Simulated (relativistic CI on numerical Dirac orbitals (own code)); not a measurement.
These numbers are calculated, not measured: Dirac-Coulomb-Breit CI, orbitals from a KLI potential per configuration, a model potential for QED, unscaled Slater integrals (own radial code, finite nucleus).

Configurations in the expansion (outside the closed core [Ne]): 3s2 3p2, 3s2 3p 3d, 3s 3p3, 3s2 3d2, 3p4, 3s 3p2 3d, 3p2 3d2, 3s 3p 3d2, 3p3 3d, 3s2 3d 4s, 3s2 3d 4p, 3s2 3p 4s, 3s 3p 3d 4s, 3p3 4s, 3s 3p 3d 4p, 3s2 3p 4p, 3p3 4p, 3s2 3p 4d, 3p2 3d 4s, 3s2 3p 4f, 3s 3p2 4s, 3p2 3d 4p, 3s 3p2 4p, 3s 3p2 4d, 3s 3p2 4f, 3s2 4s2, 3s2 3p 5s, 3s2 4s 4p, 3s2 3p 5p, 3s2 3p 5d, 3s2 3p 5f, 3s2 3p 5g, 3s2 4p2, 3s 3p 4s2, 3s 3p 4s 4p, 3s 3p2 5s. Levels of other configurations are missing.

At this charge energies of transitions that change n are usually good to better than 1 %, and those within a shell (Δn = 0) to a few per cent.

Outline of the computed level scheme of Rn LXXIII. Lowest level of each configuration: 3s2 3p2 3P_0 at 0.00 eV; 3s 3p3 3P°_2 at 949.74 eV; 3s2 3p 3d 3F°_2 at 998.17 eV; 3s 3p2 3d 3D_1 at 1221.90 eV; 3p4 3P_2 at 1948.60 eV.

Some strong electric-dipole decays among the lowest 45 levels: 3s2 3p 3d 3D°_1 → 3s2 3p2 3P_0 (1.8e+13 s⁻¹); 3s 3p2 3d 3D_1 → 3s 3p3 3D°_1 (1.7e+13 s⁻¹); 3s2 3p 3d 3P°_1 → 3s2 3p2 3P_1 (1.5e+13 s⁻¹); 3s2 3p 3d 3D°_2 → 3s2 3p2 1D_2 (1.4e+13 s⁻¹); 3s2 3p 3d 3P°_0 → 3s2 3p2 3P_1 (1.3e+13 s⁻¹); 3s 3p2 3d 3D_2 → 3s 3p3 3P°_2 (1.2e+13 s⁻¹); 3s 3p2 3d 3P_0 → 3s 3p3 3D°_1 (1.1e+13 s⁻¹); 3s 3p2 3d 3D_1 → 3s2 3p 3d 3F°_2 (9.9e+12 s⁻¹).

LS names give the leading component of a level, which can be under half, so a name can repeat, a term be missing and a line seem to break the LS rules.

The calculation behind this took 3 s (wall time) on one thread (processor not recorded).
